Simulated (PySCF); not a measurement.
## 4-fluorophenylboronic acid (SMILES c1c(B(O)O)ccc(F)c1)

Geometry:
```csv
atom,x (Å),y (Å),z (Å)
O1,-2.448,1.254,-0.144
B2,-1.842,0.052,0.090
O3,-2.518,-1.102,0.364
C4,-0.282,-0.005,0.040
C5,0.406,-1.205,0.275
C6,1.795,-1.267,0.234
C7,2.505,-0.105,-0.047
F8,3.836,-0.152,-0.089
C9,1.864,1.106,-0.286
C10,0.474,1.144,-0.240
H11,-3.408,1.250,-0.106
H12,-3.476,-1.027,0.386
H13,-0.166,-2.110,0.494
H14,2.341,-2.195,0.415
H15,2.462,1.993,-0.503
H16,-0.044,2.088,-0.426
```

The calculation used TDDFT CAM-B3LYP/aug-cc-pVDZ excited states, vertical, gas phase in PySCF. Geometry: PBE0-D3(BJ)/def2-SVP.

Singlets 4 and 5 lie within 0.01 eV of each other, so their separate moments and overlaps can depend on how they mix.

Problem. Give the one- and two-photon strengths of the lowest singlets.

Solution. δ for parallel linear polarisation; σ at the peak of a Lorentzian of half width 0.1 eV, single beam; Ω is circular over linear.
| state | E (eV) | f | photon λ (nm) | δ (au) | σ (GM) | Ω | main |
| --- | --- | --- | --- | --- | --- | --- | --- |
| S1 | 5.26 | 0.000 | 471 | 3.42 | 0.04 | 1.50 | HOMO→LUMO+4 0.52, HOMO−1→LUMO+1 0.46 |
| S2 | 5.77 | 0.138 | 430 | 110 | 1.34 | 0.78 | HOMO→LUMO+1 0.81, HOMO−1→LUMO+4 0.17 |
| S3 | 6.16 | 0.000 | 402 | 0.64 | 0.01 | 1.50 | HOMO→LUMO 0.86 |
| S4 | 6.63 | 0.001 | 374 | 23 | 0.37 | 1.50 | HOMO→LUMO+2 0.80, HOMO→LUMO 0.08 |
| S5 | 6.64 | 0.000 | 374 | 61 | 0.98 | 1.50 | HOMO−1→LUMO 0.67, HOMO−1→LUMO+2 0.25 |
| S6 | 6.66 | 0.405 | 373 | 0.91 | 0.01 | 1.50 | HOMO−1→LUMO+1 0.51, HOMO→LUMO+4 0.45 |

Among these, the strongest one-photon state is S6, the strongest two-photon state S2, with a dipole change of 1.7 D (relaxed, norm of the difference vector).

The PySCF run behind this (16 atoms in its input) needed 55 s (wall time) on one thread of AMD EPYC 9R45. The host was shared, so the time is rough.
